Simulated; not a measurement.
`[SiH3][CH]([SiH3])[GaH2]` + `[NH2][Mg][OH]` → `[NH2][Mg][O][SiH3]` + `[SiH3][CH2][GaH2]`  (ligand exchange at the Si–C bond)

Isolated molecules relaxed with PBE0-D4/def2-TZVP; ΔE leaves out vibrations. CCSD(T)/CBS adds triple-zeta CCSD(T) − MP2 to the extrapolated MP2 energy (def2 sets, frozen cores). Functionals use def2-TZVPP. B3LYP here is the variant with VWN-RPA as its local correlation; programs differ in this. HSE06 is defined as in plane-wave codes. For Ga, Mg outer-core shells are correlated without core-valence functions, which leaves a few kJ/mol of doubt a bond. Scalar relativity is left out up to krypton. Each species was taken in one conformer, which may not be the lowest.

```tsv
level	ΔE (kcal/mol)	difference from CCSD(T)/CBS
LDA (SPW92)	-22.3	3.2
PBE-D4	-22.3	3.2
revPBE-D4	-21.8	3.7
BLYP-D4	-25.0	0.5
r2SCAN-D4	-25.5	0.0
B97M-V	-27.4	-1.9
PBE0-D4	-23.4	2.1
B3LYP-D4	-25.9	-0.4
r2SCANh-D4	-25.6	-0.1
r2SCAN0-D4	-25.7	-0.2
HSE06-D4	-23.4	2.1
BHLYP-D4	-27.1	-1.6
CAM-B3LYP-D4	-27.1	-1.6
ωB97X-V	-25.6	-0.1
B2PLYP	-27.7	-2.2
PBE-QIDH	-25.4	0.1
PBE	-24.0	1.5
revPBE	-24.8	0.7
r2SCAN	-25.9	-0.4
PBE0	-24.9	0.6
B3LYP	-28.6	-3.1
r2SCANh	-26.0	-0.5
r2SCAN0	-26.3	-0.8
HSE06	-24.9	0.6
BHLYP	-29.9	-4.4
CAM-B3LYP	-28.7	-3.2
LC-ωPBE	-25.2	0.3
RPA@PBE/def2-TZVPP	-26.4	-0.9
MP2/def2-SVP	-25.6	-0.1
CCSD/def2-SVP	-26.5	-1.0
CCSD(T)/def2-SVP	-25.8	-0.3
MP2/def2-TZVPP	-25.3	0.2
SCS-MP2/def2-TZVPP	-27.0	-1.5
CCSD/def2-TZVPP	-26.8	-1.3
CCSD(T)/def2-TZVPP	-25.8	-0.3
HF/def2-QZVPP	-33.4	-7.9
MP2/def2-QZVPP	-25.3	0.2
SCS-MP2/def2-QZVPP	-27.0	-1.5
HF/CBS(def2)	-33.4	-7.9
MP2/CBS(def2)	-24.9	0.6
CCSD(T)/CBS	-25.5	0
```

Largest T1 diagnostic among the species: 0.013.

The D4 term adds +2.8 kcal/mol with B3LYP and +1.5 kcal/mol with PBE0; it sums over pairs of atoms, weighted by their polarisabilities, and B3LYP, whose exchange is more repulsive, gets the larger term. Leaving LDA and LC-ωPBE aside and taking each functional with its dispersion term where it has one, the values spread over 5.9 kcal/mol, from B2PLYP to revPBE-D4. LDA lies +1.7 kcal/mol from PBE without D4.

CCSD(T)/CBS has its own doubt, a few kJ/mol and more with outer-core shells, so smaller differences from it don't rank the levels.

Wall times of runs on species here (6 to 13 atoms): HSE06-D4/def2-TZVPP single point (2 runs), 0.7 to 4 s each on 2 threads; PBE0-D4/def2-TZVPP single point (4 runs), 0.6 to 5.5 s each on 2 to 4 threads; CAM-B3LYP-D4/def2-TZVPP single point (4 runs), 0.7 to 6 s each on 2 to 4 threads; r2SCANh-D4/def2-TZVPP single point (4 runs), 0.9 to 9.5 s each on 2 to 4 threads; B97M-V/def2-TZVPP single point (4 runs), 1.8 to 16 s each on 2 to 4 threads; PBE0-D4/def2-TZVP vibrational analysis (4 runs), 16 s to 3.9 min each on 2 to 4 threads. They ran on Arm Neoverse V1 or Arm Neoverse V2 (where recorded). Some hosts were shared, and the program was a development build.
